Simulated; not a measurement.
Ne2+, 8 electrons, occupied as [He] 2p6 (not the ground configuration). All-electron calculation, Dirac Kohn-Sham, LDA (Slater exchange, VWN5 correlation), spin-unpolarised, spherical densities, point nucleus. Program: a radial shooting solver on a logarithmic mesh with Libxc functionals.

X-ray form factor f0, the Fourier transform of the density (f0(0) = 8):

sin(theta)/lambda (1/angstrom)  f0 (electrons)
0.05                                     7.906
0.1                                      7.634
0.15                                     7.216
0.2                                      6.695
0.25                                     6.118
0.3                                      5.529
0.4                                      4.431
0.5                                      3.543
0.6                                      2.884
0.8                                      2.084
1                                        1.675
1.25                                     1.387
1.5                                      1.188
2                                        0.876

The calculation behind this took 0.04 s on one thread (processor not recorded).
